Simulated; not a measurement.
Species: Np8+. Configuration: [Hg] 5f1 6p4. Method: Dirac Kohn-Sham, LB94 model potential, spin-unpolarised, spherical densities, finite nucleus; open shells fill j = l - 1/2 first; Fermi nuclear charge, rms radius 5.7436 fm; computed with a radial shooting solver on a logarithmic mesh with Libxc functionals.

Radial electron density D(r) = 4 pi r^2 rho(r):

```
   r/bohr * D(r) (the largest magnitude, 180, reaches the edge; | marks zero)
 0.002346 |                   *
 0.002731 |                       *
 0.003154 |                          *
 0.003672 |                              *
  0.00424 |                                 *
 0.004897 |                                     *
 0.005701 |                                        *
 0.006584 |                                          *
 0.007665 |                                           *
 0.008852 |                                            *
  0.01031 |                                           *
   0.0119 |                                         *
  0.01374 |                                        *
    0.016 |                                      *
  0.01848 |                                      *
  0.02151 |                                       *
  0.02484 |                                           *
  0.02892 |                                               *
   0.0334 |                                                   *
  0.03858 |                                                      *
  0.04491 |                                                      *
  0.05186 |                                                   *
  0.06038 |                                               *
  0.06973 |                                            *
  0.08118 |                                             *
  0.09375 |                                                 *
   0.1083 |                                                    *
    0.126 |                                                    *
   0.1456 |                                              *
   0.1695 |                                     *
   0.1957 |                                 *
   0.2278 |                                  *
   0.2631 |                                     *
   0.3039 |                                     *
   0.3538 |                                *
   0.4086 |                       *
   0.4756 |                *
   0.5493 |             *
   0.6395 |           *
   0.7385 |          *
   0.8529 |        *
   0.9929 |     *
    1.147 |   *
    1.335 |  *
    1.542 | *
    1.795 |*
    2.073 |*
    2.394 *
    2.787 *
    3.218 *
    3.747 *
    4.327 *
```

D(r) has 4 maxima, at r = 0.00864, 0.0415, 0.115, 0.287 bohr, and minima at 0.0178, 0.0732, 0.205 bohr, inside which lie 2.08, 10.92, 30.22 electrons.

Cost: the run behind this took 0.42 s of wall time on one thread (processor not recorded).
